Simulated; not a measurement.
A set of 12 reactions (ligand exchange), with CCSD(T)/CBS values in kJ/mol:

```csv
reaction,ΔE
`BN[SiH](O)F` + `OB1CO1` → `BOB1CO1` + `N[SiH](O)F`,16.5
`CBB(N)Br` + `[SH][GeH3]` → `CB[S][GeH3]` + `NBBr`,-114.2
`[NH2][Hf]([OH])([OH])[F]` + H₂Se → `[OH][Hf]([OH])([F])[SeH]` + NH₃,-46.9
`C[Si](F)(S)Br` + H₂S → `C[Si](F)(S)S` + HBr,35.9
`O[SiH2][O][SnH3]` + `[SiH3]P` → `O[SiH2]P[SiH3]` + `[OH][SnH3]`,104.7
`[CH3][Zn][CH]=S` + H–F → `[CH3][Zn][F]` + `C=S`,-88.8
`O[SiH2][O][SnH3]` + HCl → `Cl[SiH2][O][SnH3]` + H₂O,-6.8
`[SiH3]O[SiH]([SiH3])Cl` + `OB(O)O` → `OB(O)O[SiH3]` + `O[SiH]([SiH3])Cl`,14.7
`N[SiH2][GeH2][OH]` + H₂S → `N[SiH2][GeH2][SH]` + H₂O,-29.5
`N[SiH2][GeH2][OH]` + `NC=O` → `O=C[NH][GeH2][OH]` + `N[SiH3]`,-13.4
`F[Si]1([SiH3])BO1` + `OC(O)(O)F` → `OC(O)(F)O[SiH3]` + `F[SiH]1BO1`,-83.9
`B[CH2][Al]([CH3])[SiH3]` + `[AlH2][NH][SiH3]` → `[AlH2][N]([SiH3])[SiH3]` + `B[CH2][AlH][CH3]`,-45.9
```

Isolated molecules relaxed with PBE0-D4/def2-TZVP; ΔE leaves out vibrations. CCSD(T)/CBS is the MP2 limit (def2-TZVPP, def2-QZVPP) plus CCSD(T) − MP2 in def2-TZVPP, frozen cores. This one scheme is used for every species. Functionals use def2-TZVPP. B3LYP here is the variant with VWN-RPA as its local correlation; programs differ in this. def2 core potentials past Kr. For Br, Ge, Hf, Se, Sn outer-core shells are correlated without core-valence functions, which leaves a few kJ/mol of doubt a bond. Scalar relativity is left out up to krypton. Each species was taken in one conformer, which may not be the lowest.

(1) Give the mean, mean absolute and largest difference (level minus CCSD(T)/CBS, kJ/mol) for: PBE-D4, PBE0-D4, B3LYP-D4, ωB97X-V, ωB97M-V, r2SCAN, PBE0, MP2/def2-TZVPP, SCS-MP2/def2-TZVPP, CCSD(T)/def2-TZVPP, MP2/def2-QZVPP, SCS-MP2/def2-QZVPP, HF/CBS(def2), CCSD/CBS(def2). (Estimate.)

The largest T1 diagnostic in the set is 0.017, for `[CH3][Zn][CH]=S` (customary mark 0.02).

CCSD(T)/CBS is a level of theory with its own doubt, and the functionals carry their triple-zeta basis error, so these figures describe this set and don't rank the functionals.

## Answers

(1) Computed: 
```
             level  mean  mean absolute  largest
            PBE-D4   3.8            9.7     28.2
           PBE0-D4   2.6            7.6     19.5
          B3LYP-D4   1.8            3.5      7.9
           ωB97X-V   1.2            3.4      8.8
           ωB97M-V   0.4            2.4      5.6
            r2SCAN   1.3            4.3      9.0
              PBE0   3.0            7.0     20.0
    MP2/def2-TZVPP  -1.9            4.3     -8.9
SCS-MP2/def2-TZVPP  -1.4            5.2    -12.2
CCSD(T)/def2-TZVPP   1.0            2.6      6.5
    MP2/def2-QZVPP  -2.7            3.6     -9.5
SCS-MP2/def2-QZVPP  -2.1            4.9    -11.6
      HF/CBS(def2)  -1.9           12.7     29.8
    CCSD/CBS(def2)   0.2            2.0     -4.6
```

Wall times of runs on species here (2 to 15 atoms): PBE-D4/def2-TZVPP single point (44 runs), 0.2 to 4.2 s each on 2 to 4 threads; B3LYP-D4/def2-TZVPP single point (44 runs), 0.25 to 8.5 s each on 2 to 4 threads; wB97X-V/def2-TZVPP single point (44 runs), 0.4 to 14 s each on 2 to 4 threads; CCSD(T)/def2-QZVPP single point (13 runs), 0.75 s to 1.9 min each on 2 to 4 threads, plus one NVIDIA H100 GPU for 3 of the runs; PBE0-D4/def2-TZVP relaxation (44 runs), 0.6 s to 5.1 min each on 2 to 4 threads; PBE0-D4/def2-TZVP vibrational analysis (38 runs), 0.8 s to 3.8 min each on 2 to 4 threads. They ran on various AMD EPYC, Arm Neoverse and Intel Xeon processors (where recorded). Some hosts and some GPUs were shared, so the times are rough. The program was a development build.
